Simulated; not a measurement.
All-electron atom: Th II in [Rn] 6d1 7s2 (the NIST ground configuration).

Calculated with a radial shooting solver on a logarithmic mesh with Libxc functionals: scalar-relativistic Kohn-Sham, PBE, spin-polarised, spherical densities, point nucleus; open shells are filled with parallel spins first (spin-orbit coupling, left out, can overturn this in heavy ions).

Energy parts (eV):
part                       energy
total                  -719670.16
kinetic                 839907.17
electron-nucleus      -1815263.17
Hartree                 268018.25
exchange-correlation    -12332.41

Orbitals (lengths in bohr, moments of r in powers of bohr; <r^-3> diverges for s and p1/2):
orbital  occ.  eigenvalue (eV)   <1/r>       <r^4>  <r^-3>      <r>
1s up       1        -110071.4   118.3   2.192e-07       -  0.01408
1s down     1        -110071.4   118.3   2.192e-07       -  0.01408
2s up       1        -20416.87   27.85  0.00003037       -  0.05918
2s down     1        -20416.85   27.85  0.00003037       -  0.05918
2p up       3        -17077.60   23.48  0.00002715   43320  0.05487
2p down     3        -17077.58   23.48  0.00002715   43320  0.05487
3s up       1        -5122.781   10.28    0.001074       -   0.1527
3s down     1        -5122.775   10.28    0.001074       -   0.1527
3p up       3        -4190.939   9.044    0.001264   10420   0.1565
3p down     3        -4190.932   9.044    0.001264   10420   0.1565
3d up       5        -3357.644   8.413   0.0009743    1179   0.1422
3d down     5        -3357.632   8.413   0.0009743    1179   0.1422
4s up       1        -1293.702   4.474     0.02202       -   0.3316
4s down     1        -1293.688   4.474     0.02202       -   0.3316
4p up       3        -989.1928   3.953     0.03038    2704   0.3565
4p down     3        -989.1802   3.953     0.03038    2704   0.3565
4d up       5        -674.1942   3.570     0.03861   277.5   0.3707
4d down     5        -674.1790   3.570     0.03861   277.5   0.3707
4f up       7        -336.9542   3.221     0.04685   61.15   0.3702
4f down     7        -336.9375   3.221     0.04684   61.16   0.3702
5s up       1        -290.8105   1.996      0.4138       -   0.6971
5s down     1        -290.7608   1.996      0.4139       -   0.6972
5p up       3        -198.1015   1.725      0.6829   618.6   0.7848
5p down     3        -198.0563   1.724      0.6830   618.6   0.7848
5d up       5         -98.4252   1.420       1.455   50.96   0.9287
5d down     5         -98.3845   1.421       1.452   50.96   0.9285
6s up       1         -53.4217  0.8574       9.781       -    1.533
6s down     1         -53.2037  0.8603       9.655       -    1.528
6p up       3         -30.7819  0.6914       22.44   103.9    1.866
6p down     3         -30.3820  0.6950       22.12   105.5    1.858
6d up       1          -9.7738  0.4483       140.1   4.753    2.838
6d down     0          -9.2267  0.4462       148.0   4.732    2.862
7s up       1         -10.2878  0.3412       333.4       -    3.692
7s down     1          -9.8552  0.3363       352.7       -    3.738

The highest occupied level is 6d up at -9.774 eV. Spin moment in Bohr magnetons: 1. The density falls to 0.001 e/bohr^3 at r = 5.09 bohr.

Cost: the calculation behind this took 0.38 s of wall time on one thread (processor not recorded).
